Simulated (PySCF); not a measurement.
Computed with M06-2X/def2-TZVP // B3LYP-D3(BJ)/def2-SVP (PySCF 2.14.0). Isolated molecules, 0 K electronic values unless said otherwise. One relaxed conformer stands for a flexible species; it need not be the lowest. Excitations are Tamm–Dancoff values on a coarser integration grid. The basis has no diffuse functions, so Rydberg states are missing or too high.

Reference species (SMILES): `c1ncc(cc1)B` (neutral, multiplicity 1).

```yaml
HOMO–LUMO gap: 7.49 eV
S1 oscillator strength: 0.000
S1 excitation (TDA): 4.24 eV
T1 excitation (TDA): 3.89 eV
```

Changed species: `c1cc(ncc1)B`.

### Question
Give the shifts of the HOMO–LUMO gap, S1 oscillator strength, S1 excitation (TDA) and T1 excitation (TDA).

### Answer
the HOMO–LUMO gap decreases by 0.17 eV, to 7.32 eV; the S1 oscillator strength hardly moves; the S1 excitation (TDA) decreases by 0.43 eV, to 3.81 eV; the T1 excitation (TDA) drops by 0.54 eV, to 3.35 eV.
